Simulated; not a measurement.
Two isomers of CH5NOSeSi: A = `N[SiH]1OC[Se]1`, B = `N[SiH2]C(=O)[SeH]`.

Program: an electronic-structure code. Geometries: PBE0-D4/def2-TZVP. ΔE: electronic, gas phase. CBS: MP2 limit from def2 TZ/QZ plus the TZ coupled-cluster correction, frozen cores. Functionals use def2-TZVPP. B3LYP here is the variant with VWN-RPA as its local correlation; programs differ in this. For Se outer-core shells are correlated without core-valence functions, which leaves a few kJ/mol of doubt a bond. Scalar relativity is left out up to krypton. One conformer a species, not always the lowest.

Q: Which isomer does CCSD(T)/CBS put lower? Give the gap. (An estimate is asked.)

A: the program gave: A, by 44.2 kcal/mol.

Q: Give E(B) − E(A) in kcal/mol with PBE-D4, B3LYP-D4, ωB97M-V, CCSD(T)/def2-TZVPP, r2SCAN-D4, PBE0-D4, B2PLYP. (An estimate is asked.)

A: The calculation gave: PBE-D4 36.9, B3LYP-D4 37.8, ωB97M-V 43.7, CCSD(T)/def2-TZVPP 42.4, r2SCAN-D4 39.7, PBE0-D4 43.1, B2PLYP 40.1. None reverses the order clearly.

Largest T1 diagnostic: 0.014.

From PBE to PBE0 (25 % exact exchange), in def2-TZVPP and without D4, E(B) − E(A) moves by +6.2 kcal/mol.

Wall times of runs on species here (10 atoms): PBE-D4/def2-TZVPP single point (2 runs), 2.3 to 3 s each; CCSD(T)/def2-TZVPP single point (2 runs), 2.4 to 4.6 min each. They ran on 4 threads of Arm Neoverse V1 or Intel Xeon Platinum 8488C. The hosts were shared, so the times are rough. The program was a development build.
